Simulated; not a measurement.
Trend from Ne2+ to Rn2+: ionisation energy by Delta-SCF between NIST ground configurations, and size. Calculated with a radial shooting solver on a logarithmic mesh with Libxc functionals: scalar-relativistic Kohn-Sham, LDA (Slater exchange, Perdew-Wang correlation), spin-unpolarised, spherical densities, point nucleus.

\begin{tabular}{lrrrrrrrr}
species & configuration & IE (eV) & NIST (eV) & kind & -e(HOMO) (eV) & outermost & <r> outermost (bohr) & r at 0.001 e/bohr^3 (bohr) \\ \hline
Ne2+ & [He] 2s2 2p4 & 67.533 & 63.423 & exp. & 54.944 (2p) & 2s & 0.833 & 2.38 \\
Ar2+ & [Ne] 3s2 3p4 & 42.655 & 40.74 & semi-emp. & 35.494 (3p) & 3p & 1.47 & 3.19 \\
Kr2+ & [Ar] 3d10 4s2 4p4 & 37.274 & 35.84 & exp. & 31.155 (4p) & 4p & 1.73 & 3.48 \\
Xe2+ & [Kr] 4d10 5s2 5p4 & 31.964 & 31.05 & semi-emp. & 26.843 (5p) & 5p & 2.09 & 3.86 \\
Rn2+ & [Hg] 6p4 & 29.991 & 29 & semi-emp. & 25.209 (6p) & 6p & 2.24 & 4.01 \\
\end{tabular}

Reference values: NIST Atomic Spectra Database (exp. = measured, semi-emp. = semi-empirical, theory = theoretical value adopted there). Spin polarisation and multiplet splitting are left out, so open shells lie too high by an amount that depends on their filling. Spin-orbit splitting is averaged out at the scalar-relativistic level.

Beside tabulated values, note that spin-unpolarised runs miss the spin-polarisation part of the exchange energy of open shells, and scalar-relativistic runs lack spin-orbit coupling.

Cost: 10 timed runs behind this took 0.04 to 0.2 s of wall time each (median 0.1 s), on one thread (processor not recorded).
